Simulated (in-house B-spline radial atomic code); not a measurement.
# Ra II (Ra+): [Ar] 3d10 4s2 (4p1/2)1 (4p3/2)4 4d10 4f14 5s2 5p6 5d10 6s2 6p6 7s2 (with a hole in an inner shell)

All numbers are computed (Dirac-Hartree-Fock, average of the jj configuration; Fermi nucleus of rms radius 5.7211 fm) with a radial B-spline atomic code at the basis-set limit, not measured.

Effective charges: Z_r = [3n² - l(l+1)]/(2<r>) from the radius, Z_e = n√(-2ε) from the energy, and Slater's rules. Values are occupation-weighted means over j. An effective charge above Z reflects the relativistic contraction of the inner shells.

| shell | electrons | ε (eV) | <r> (bohr) | Z_r | Z_e | Slater |
| --- | --- | --- | --- | --- | --- | --- |
| 1s | 2 | -104710 | 0.01456 | 102.99 | 87.73 | 87.70 |
| 2s | 2 | -19443 | 0.06043 | 99.30 | 75.61 | 83.85 |
| 2p | 6 | -16641 | 0.0557 | 89.76 | 69.94 | 83.85 |
| 3s | 2 | -4934.3 | 0.1569 | 86.02 | 57.13 | 76.75 |
| 3p | 6 | -4122.4 | 0.1596 | 78.32 | 52.22 | 76.75 |
| 3d | 10 | -3259.3 | 0.1463 | 71.77 | 46.43 | 66.85 |
| 4s | 2 | -1275 | 0.3425 | 70.06 | 38.72 | 60.60 |
| 4p | 5 | -981.07 | 0.3691 | 62.31 | 33.97 | 60.60 |
| 4d | 10 | -677.54 | 0.3809 | 55.14 | 28.23 | 49.85 |
| 4f | 14 | -339.83 | 0.3821 | 47.11 | 19.99 | 38.45 |
| 5s | 2 | -295.37 | 0.7279 | 51.52 | 23.30 | 31.20 |
| 5p | 6 | -207.86 | 0.8106 | 45.03 | 19.54 | 31.20 |
| 5d | 10 | -99.698 | 0.9677 | 35.65 | 13.53 | 17.85 |
| 6s | 2 | -56.722 | 1.635 | 33.04 | 12.25 | 11.25 |
| 6p | 6 | -32.875 | 1.965 | 26.97 | 9.33 | 11.25 |
| 7s | 2 | -10.616 | 4.14 | 17.75 | 6.18 | 3.85 |

The least bound orbital is 7s1/2 at -10.62 eV, and it is also the most diffuse (<r> = 4.14 bohr). The part-filled 4p shell lies below the filled 7s shell in orbital energy.

For the 1s electron the small component carries 11.5 % of the norm, the zero-frequency Breit interaction raises the level by 436.4 eV, self-energy by 293 eV, and vacuum polarisation lowers it by 68.56 eV.

Cost: the run behind this needed 2.8 s of wall time on one thread (processor not recorded).
